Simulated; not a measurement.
Results at the PBE0-D4/def2-TZVP geometry: HOMO–LUMO gap (ωB97M-V/def2-TZVPP) 11.43 eV; LUMO energy (ωB97M-V/def2-TZVPP) 1.95 eV; HOMO–LUMO gap (B3LYP/def2-TZVPP) 7.14 eV.

Each molecule was computed in one conformer, which needn't be the lowest.

Question: Which molecule gave them?
A. `O[Si](O)(F)[SeH]`
B. `CC1CB1O`
C. `CO[SiH2]P`
D. `Cl[SiH]1CO[SiH2]1`

Answer: C. The others give `Cl[SiH]1CO[SiH2]1`: 10.83, 1.06, 6.71; `CC1CB1O`: 11.06, 1.96, 6.51; `O[Si](O)(F)[SeH]`: 11.28, 1.73, 6.82.

B3LYP here is the variant with VWN-RPA as its local correlation; programs differ in this.

Wall-clock times of runs on species here: PBE0-D4/def2-TZVP vibrational analysis (2 runs), 2.3 to 2.4 min each. They ran on 4 threads of Arm Neoverse V1 (where recorded). Some shared hosts; development build.
